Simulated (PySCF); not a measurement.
## One molecule, many functionals

Species: C₂H₄BP.
Atom-mapped SMILES: `[CH:1]#[C:2][BH:3][PH2:4]` (hydrogens: H5 on C1; H6 on B3; H7, H8 on P4)

Linear-response calculations in the def2-SVPD basis (PySCF; singlets by full response, triplets Tamm–Dancoff, core orbitals frozen in the response; HF means time-dependent Hartree–Fock). 'Strongest' is the level of largest summed f among the singlets computed (10 roots, of which the last may lack a degenerate partner); it can jump between rows when another state enters that window. S1 is the lowest singlet of each run and needn't be the same state throughout; f(S1) is that of one state. The structure is a single PBE0-D3(BJ)/def2-SVP conformer in the gas phase; no vibrational or solvent corrections.

```tsv
functional	kind	S1 (eV)	f(S1)	strongest (eV)	T1 (eV)	HOMO (eV)	gap (eV)	ionisation energy, ΔSCF (eV)
LDA	LDA	3.48	0.024	4.29	2.81	-6.42	3.07	9.35
PBE	GGA	3.53	0.025	4.32	2.77	-6.29	3.15	9.16
PBE0	global hybrid, 25% exact exchange	3.80	0.025	7.39	3.02	-7.35	5.05	9.34
BHandHLYP	global hybrid, 50% exact exchange	3.99	0.020	7.64	3.33	-8.26	6.99	9.34
CAM-B3LYP	range-separated hybrid	3.91	0.022	7.55	3.23	-8.58	7.39	9.47
wB97X-D	range-separated hybrid	3.96	0.022	7.65	3.34	-9.14	8.63	9.48
LC-wPBE	range-separated hybrid	4.07	0.018	7.93	3.36	-9.92	9.78	9.57
HF	Hartree–Fock	4.15	0.008	8.06	3.59	-9.71	10.93	not settled
```

What does B3LYP (global hybrid, 20% exact exchange) give?

S1 (eV) 3.75, f(S1) 0.026, strongest (eV) 7.24, T1 (eV) 3.04, HOMO (eV) -7.13, gap (eV) 4.67, ionisation energy, ΔSCF (eV) 9.33. S1 runs from 3.48 eV (LDA) to 4.15 eV (HF), a spread of 0.66 eV, while the orbital gap spreads over 7.9 eV. Along PBE (0%), B3LYP (20%), PBE0 (25%), BHandHLYP (50%), HF (100%) S1 rises with the share of exact exchange. −ε(HOMO) comes closest to its own ΔSCF ionisation energy with wB97X-D (-0.34 eV) and misses most with LDA (-2.92 eV). 'Not settled' means that the ion's SCF failed to converge or may have ended in another state than the lowest.

Timing: 9 timed runs behind this (inputs of 8 atoms) needed 6.3 to 63 s of wall time each (median 50 s), on one thread of Arm Neoverse N1 or Arm Neoverse V2. For example: TDDFT HF/def2-SVPD, 6.3 s; TDDFT LDA/def2-SVPD, 35 s; TDDFT LC-wPBE/def2-SVPD, 43 s; TDDFT PBE/def2-SVPD, 53 s; TDDFT PBE0/def2-SVPD, 57 s; TDDFT CAM-B3LYP/def2-SVPD, 63 s. This isn't a like-for-like benchmark. The hosts were shared with other jobs.
